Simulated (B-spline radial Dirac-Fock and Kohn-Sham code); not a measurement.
Levels of muonic ²¹⁰At

Nucleus: ²¹⁰At, Gaussian distribution, rms radius 5.5391 fm (empirical formula).

The run's input, task.json:

```json
{"items": [{
  "Z": 85,
  "q": 0,
  "cfg": [[1, 0, 2], [2, 0, 2], [2, 1, 6], [3, 0, 2], [3, 1, 6], [3, 2, 10], [4, 0, 2], [4, 1, 6], [4, 2, 10], [4, 3, 14], [5, 0, 2], [5, 1, 6], [5, 2, 10], [6, 0, 2], [6, 1, 5]],
  "A": 210,
  "rrms": 5.5391,
  "do": "muonic",
  "nuclei": [[210, 209.987147, 5.5391, "empirical formula", "gauss"]]
}]}
```

Command: `python xray2_run.py task.json out`

These are calculated numbers from a radial B-spline solver; the model is the Dirac equation of a negative muon with reduced mass in the field of a spherical finite nucleus, with the Uehling potential to all orders; nuclear polarisation, deformation, hyperfine structure, self-energy, higher-order vacuum polarisation, relativistic recoil and electron screening are left out.

```csv
level,binding (keV),"point nucleus, no QED (keV)",vacuum polarisation (keV),⟨r⟩ (fm)
1s1/2,11370,22770,73.804,7.8
2s1/2,3894,5855,21.767,23.2
2p1/2,5147,5855,34.828,14.9
2p3/2,4937,5207,31.873,15.7
3s1/2,1908,2527,8.489,47.7
3p1/2,2293,2527,11.736,37.0
3p3/2,2238,2334,11.081,37.9
3d3/2,2338,2334,11.571,30.1
3d5/2,2289,2282,10.818,31.0
4d3/2,1311,1310,5.022,60.8
4d5/2,1291,1288,4.740,61.9
4f5/2,1292,1288,4.188,52.8
4f7/2,1281,1277,4.061,53.5
5f5/2,826.4,824.3,2.110,92.7
5f7/2,821.0,818.9,2.049,93.6
5g7/2,820.7,818.9,1.773,81.6
5g9/2,817.5,815.7,1.745,82.1
6g7/2,569.9,568.9,0.981,130.7
6g9/2,568.0,567.0,0.965,131.3
6h9/2,567.8,567.0,0.820,116.3
6h11/2,566.6,565.8,0.812,116.7
```

Question: By how much does the finite nuclear size lower the 1s binding energy?

Answer: By 11480 keV, 50.41 % of the point-nucleus value (point value plus vacuum polarisation less the binding energy). The 1s orbit has ⟨r⟩ = 7.8 fm.
